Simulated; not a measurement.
# Telling isomers of Cl2FGeH3Si apart by their spectra

These gas-phase data were calculated for one isomer of Cl2FGeH3Si at PBE0-D3(BJ)/def2-SVP (harmonic, unscaled wavenumbers; equilibrium rotational constants with average atomic masses):

| Property | Result |
| --- | --- |
| rotational constants | 3.085, 0.7974, 0.6771 GHz |
| all wavenumbers above 1500 cm⁻¹ | 2282, 2180, 2168 |
| dipole moment | 1.64 D (PBE0/def2-TZVPD) |

Candidates:

(1) `F[Si](Cl)(Cl)[GeH3]`, a singlet
(2) `F[Si@H](Cl)[GeH2][Cl]`, a singlet

Problem. Which structure fits?

Solution. Candidate (2). 2 modes lie between 1900 and 2250 cm⁻¹, one for each Ge–H bond, while (1) has 3.

The same quantities for all candidates:

|  | rotational constants (GHz) | wavenumbers above 1500 cm⁻¹ | dipole (D) | E above the lowest, PBE0-D3(BJ)/def2-SVP (kcal/mol) |
| --- | --- | --- | --- | --- |
| (1) | 1.732, 0.997, 0.8194 | 2183, 2182, 2171 | 1.87 | 0.0 |
| (2) | 3.085, 0.7974, 0.6771 | 2282, 2180, 2168 | 1.64 | 9.2 |

Harmonic stretches to hydrogen usually lie a few per cent above observed fundamentals. Each candidate is one conformer. Programs: an electronic-structure code.

Run times: 6 timed runs behind this (inputs of 8 atoms) needed 18 s to 3 min of wall time each (median 41 s), on 2 threads of Intel Xeon Platinum 8259CL (Skylake/Cascade Lake). The hosts were shared, so the times are rough. The program was a development build.
